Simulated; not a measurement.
Species: C₄H₅, charge -1, multiplicity 1. It need not be the lowest isomer of its formula. Whether it binds its extra electron was not tested at this geometry. 
Coordinates optimised at B3LYP-D3(BJ)/def2-TZVP:
```xyz
9

C      1.5379    -0.0051     0.0090
C      0.0601     0.0622    -0.0774
C     -0.9936     0.7136     0.3225
C     -1.1045    -0.8448    -0.2461
H      1.8052    -0.9240     0.5511
H      2.0006    -0.0876    -0.9829
H      1.9780     0.8591     0.5226
H     -1.2837     1.3596     1.1448
H     -1.4989    -0.7628    -1.2838
```
Charge -1, spin multiplicity 1.

Parts of the frozen-core correlation energy in cc-pVDZ (hartree). Frozen orbitals: 4; correlated occupied orbitals by spin: 11 and 11; virtual: 66 and 66. Spin-orbit coupling is left out. No relativistic terms. The restricted reference is unstable.

| term | value |
|---|---|
| reference (HF) | -154.16169 |
| MP2 opposite-spin | -0.41776 |
| MP2 same-spin | [?] |
| CCSD correlation | [?] |
| (T) | [?] |
| T1 diagnostic | 0.013 |
| largest doubles amplitude | 0.050 |

Q: Some entries are withheld; supply them.

A: 
- MP2 same-spin, value: -0.13731
- CCSD correlation, value: -0.59238
- (T), value: -0.02415
